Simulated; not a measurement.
# Ligand exchange: Sc(CH3)F2 + CCl3F → ScF3 + C2H3Cl3

Species: Sc(CH3)F2, singlet; CCl3F (trichlorofluoromethane) `FC(Cl)(Cl)Cl`, singlet; ScF3 `[F][Sc]([F])[F]`, singlet; C2H3Cl3 (1,1,1-trichloroethane) `CC(Cl)(Cl)Cl`, singlet. The partners trade CH3 for F: Sc–CH3 and C–F bonds give way to Sc–F and C–CH3.

Shapes, held fixed at every level: PBE0-D4/def2-TZVP. Programs: an electronic-structure code. Electronic energies: no zero-point or thermal term.

```
              level                   kind  ΔE (kJ/mol)  less CCSD(T)/def2-TZVPP core time (sum over the molecules)
   SPW92/def2-TZVPP                    LDA       -285.2                    +16.9                               17 s
BHLYP-D4/def2-TZVPP          global hybrid       -300.8                     +1.3                               35 s
 PBE0-D4/def2-TZVPP          global hybrid       -291.7                    +10.4                               31 s
  B2PLYP/def2-TZVPP          double hybrid       -302.3                     -0.2                               57 s
     MP2/def2-TZVPP    perturbation theory       -316.0                    -13.9                                  –
      CCSD/def2-SVP  coupled cluster or CI       -312.7                    -10.6                                  –
 CCSD(T)/def2-TZVPP  coupled cluster or CI       -302.1                      0.0                             11 min
```

The highest level, CCSD(T)/def2-TZVPP, gives ΔE = -302.1 kJ/mol; the levels span -316.0 to -285.2. The column of differences is taken from that level and isn't an error. No measured value is set beside it here. Outer-core shells of Sc are correlated, in sets that cover them unevenly. Core time is wall time times threads, on shared x86 and Arm servers, and rough.

Timing: 27 timed runs behind this (inputs of 4 to 8 atoms) took 0.9 s to 1.9 min of wall time each (median 3 s), on 2 to 4 threads of various Arm Neoverse and Intel Xeon processors (where recorded). For example: PBE0-D4/def2-TZVPP single point (4 runs), 1.9 to 2.9 s each; CCSD(T)/def2-TZVPP single point (4 runs), 17 to 69 s each. The times give a sense of scale, and aren't a controlled comparison. Some hosts were shared, and the program was a development build.
